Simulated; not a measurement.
Reactions of CH₆FNSi, SMILES `FCN[SiH3]`.

Isolated molecules relaxed with PBE0-D4/def2-TZVP; ΔE leaves out vibrations. CCSD(T)/CBS is the MP2 limit (def2-TZVPP, def2-QZVPP) plus CCSD(T) − MP2 in def2-TZVPP, frozen cores. This one scheme is used for every species. def2 core potentials past Kr. For Br, Ga, In, Sc outer-core shells are correlated without core-valence functions, which leaves a few kJ/mol of doubt a bond. Scalar relativity is left out up to krypton. One conformer a species, not always the lowest.

(1) Order these by ΔE at CCSD(T)/CBS, lowest first. (Estimate.)
A. `FCN[SiH3]` + HBr → `FCBr` + `N[SiH3]`
B. `FCN[SiH3]` + `BNC` → `BN(C)[SiH3]` + `NCF`
C. `FCN[SiH3]` + `[OH][Ga]([OH])[SH]` → `[OH][Ga]([SH])[O][SiH3]` + `NCF`
D. `FCN[SiH3]` + `[NH2][InH][OH]` → `[OH][InH][NH][SiH3]` + `NCF`
E. `FCN[SiH3]` + `C[O][Sc]([OH])[Cl]` → `C[O][Sc]([Cl])[O][SiH3]` + `NCF`

Largest T1 diagnostic: 0.016, for `[NH2][InH][OH]`.

## Answers

(1) E (-72.6 kJ/mol), C (-60.2 kJ/mol), D (-21.5 kJ/mol), B (+4.0 kJ/mol), A (+21.3 kJ/mol).

Wall-clock times of runs on species here: PBE0-D4/def2-TZVP vibrational analysis (12 runs), 3.5 s to 3.8 min each. They ran on 2 to 4 threads of various AMD EPYC, Arm Neoverse and Intel Xeon processors (where recorded), plus one NVIDIA H100 GPU for one of the runs. Some shared hosts and GPUs; development build.
